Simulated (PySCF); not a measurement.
## Finite-field polarisability of In⁻ (indium, charge -1)

[Kr] 4d10 5s2 5p2, high-spin 3P determinant. Computed with PySCF 2.14 in aug-cc-pVTZ-PP with one added diffuse shell each of d, f type with ECP28MDF (6s5p5d3f, 67 functions), with scalar relativity through the core potential. Frozen: 4s2 4p6 4d10. Energy changes in a uniform field (μhartree):

```csv
axis,F (au),HF,MP2,CCSD,CCSD(T)
x,0.00083,-100.826,-103.530,-107.143,-110.184
x,0.00166,-405.097,-416.045,-431.182,-443.614
y,0.00057,-99.949,-94.838,-99.973,-101.386
y,0.00114,-403.278,-380.177,-401.998,-407.526
z,0.00057,-99.949,-94.838,-99.973,-101.386
z,0.00114,-403.278,-380.177,-401.998,-407.526
```

**Question.** Derive α along x at CCSD(T) from the two fields.

**Answer.** With ΔE = −αF²/2 − γF⁴/24, α = −(16 ΔE(F) − ΔE(2F))/(6F²) = 319.2 bohr³.

**Question.** And the mean polarisability at each level?

**Answer.** HF 506.4, MP2 488.9, CCSD 513.0, CCSD(T) 521.8 bohr³.

The polarisability of an anion needs two sets of diffuse s and p functions; this basis lacks them, so these values show the method and not the converged property.
